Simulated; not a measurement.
One change: `CC[O][SnH2][CH3]` becomes `CCO`.

PBE0-D4/def2-TZVP geometries, multiplicity 1. Each molecule was computed in one conformer, which needn't be the lowest.

Elements past krypton have def2 core potentials.

```csv
property,`CC[O][SnH2][CH3]`
HOMO–LUMO gap (PBE0/def2-TZVPP) / eV,7.26
LUMO energy (B3LYP/def2-TZVPP) / eV,-0.25
LUMO energy (ωB97M-V/def2-TZVPP) / eV,1.38
HOMO energy (PBE/def2-TZVPP) / eV,-5.74
HOMO–LUMO gap (B3LYP/def2-TZVPP) / eV,6.80
HOMO energy (ωB97M-V/def2-TZVPP) / eV,-9.67
```

(1) Give the same properties after the change, and the shifts. (Estimate.)

Results:

(1) The calculation gave: 
```tsv
property	`CCO`	shift
HOMO–LUMO gap (PBE0/def2-TZVPP) / eV	8.90	1.64
LUMO energy (B3LYP/def2-TZVPP) / eV	0.68	0.93
LUMO energy (ωB97M-V/def2-TZVPP) / eV	2.49	1.11
HOMO energy (PBE/def2-TZVPP) / eV	-6.15	-0.41
HOMO–LUMO gap (B3LYP/def2-TZVPP) / eV	8.28	1.48
HOMO energy (ωB97M-V/def2-TZVPP) / eV	-10.29	-0.62
```

With PBE0 the HOMO falls by 0.56 eV and the LUMO rises by 1.07 eV, so the gap widens by about 1.63 eV. PBE moves the HOMO by -0.41 eV and ωB97M-V by -0.62 eV.

B3LYP here is the variant with VWN-RPA as its local correlation; programs differ in this.

Positive LUMOs are unbound, so they and the gaps depend on the basis.

Wall-clock times of runs on species here (9 atoms): B97M-V/def2-TZVPP single point, 5.5 s; PBE0-D4/def2-TZVP vibrational analysis, 63 s. They ran on 2 threads (processor not recorded). The program was a development build.
